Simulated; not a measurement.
C7H21N4Nb⁻, that is Nb(NMe)(NMe2)3 with one electron more. The state is a doublet with charge -1. Geometry PBE-D4/def2-SVP, that of the neutral singlet; atoms count from 1.

```csv
atom,x (Å),y (Å),z (Å)
Nb1,-0.135,0.195,0.139
N2,-1.007,1.452,1.039
C3,-1.706,2.458,1.758
H4,-2.433,3.004,1.110
H5,-2.286,2.032,2.611
H6,-1.013,3.221,2.185
N7,1.831,0.657,0.207
C8,2.448,1.884,0.665
C9,2.800,-0.357,-0.155
H10,3.106,1.714,1.555
H11,1.677,2.625,0.948
H12,3.092,2.344,-0.125
H13,2.303,-1.302,-0.470
H14,3.455,-0.035,-1.003
H15,3.474,-0.622,0.697
N16,-0.833,0.213,-1.756
C17,-1.989,0.912,-2.280
C18,-0.079,-0.473,-2.786
H19,-1.704,1.672,-3.050
H20,-2.527,1.435,-1.467
H21,-2.709,0.212,-2.772
H22,0.823,-0.972,-2.367
H23,-0.681,-1.264,-3.298
H24,0.286,0.227,-3.579
N25,-0.511,-1.570,1.048
C26,-1.150,-1.801,2.327
C27,-0.203,-2.798,0.345
H28,-2.104,-2.375,2.220
H29,-1.384,-0.840,2.824
H30,-0.496,-2.392,3.016
H31,0.254,-2.596,-0.649
H32,0.517,-3.442,0.909
H33,-1.116,-3.416,0.154
```

In the def2 sets Nb takes a core potential; there is no spin–orbit coupling. Single mean-field runs in def2-TZVP are fitted with def2-universal-jkfit. The highest occupied level of the charge -1 doublet lies above zero (up to 2.28 eV). By energy differences it is unbound by 1.15 eV (vertical, against the charge 0 singlet, at PBE0-D4/def2-TZVP) and held by the finite basis.

(1) Estimate the Mulliken populations of the heavy atoms from the PBE0/def2-TZVP orbitals of the program.

(2) Where does the spin sit?

(3) And the Mayer bond orders between heavy atoms (over 0.3)?

Results:

(1) 
| atom | charge (e) | spin (α − β) | d electrons |
| --- | --- | --- | --- |
| Nb1 | 0.45 | 1.11 | 3.03 |
| N2 | -0.81 | 0.19 | – |
| C3 | -0.02 | -0.23 | – |
| N7 | -0.46 | 0.01 | – |
| C8 | -0.26 | 0.00 | – |
| C9 | -0.12 | -0.12 | – |
| N16 | -0.46 | 0.01 | – |
| C17 | -0.26 | 0.00 | – |
| C18 | -0.12 | -0.12 | – |
| N25 | -0.46 | 0.01 | – |
| C26 | -0.26 | 0.00 | – |
| C27 | -0.12 | -0.12 | – |
Mulliken values depend strongly on the basis.

(2) Summed by element: Nb 1.11, N 0.23, C -0.61, H 0.27, of 1 unpaired in all. Largest on single atoms: Nb1 1.11, C3 -0.23, N2 0.19.

(3) Nb1–N2 2.28 (1.77 Å); Nb1–N7 0.96 (2.02 Å); Nb1–N16 0.97 (2.02 Å); Nb1–N25 0.97 (2.02 Å); N2–C3 0.79 (1.42 Å); N7–C8 1.02 (1.45 Å); N7–C9 0.95 (1.45 Å); N16–C17 1.02 (1.45 Å); N16–C18 0.95 (1.45 Å); N25–C26 1.02 (1.45 Å); N25–C27 0.95 (1.45 Å).
